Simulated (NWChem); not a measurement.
```tsv
	SMILES	formula	geometry optimised at
A	Fc1ccccc1	C6H5F	PBE0/def2-SVP
B	c1(Cl)ccccc1	C6H5Cl	PBE0/def2-SVP
C	CC(=O)C1CC1	C5H8O	PBE0/def2-SVP
D	C1=CCC=C1F	C5H5F	PBE0/def2-SVP
```

Rank by dipole moment, lowest first, as NWChem gives it at B3LYP/STO-3G. Flexible species stand in one conformer each, which need not be the lowest.

A (0.28 D), D (0.83 D), C (1.70 D), B (2.02 D)
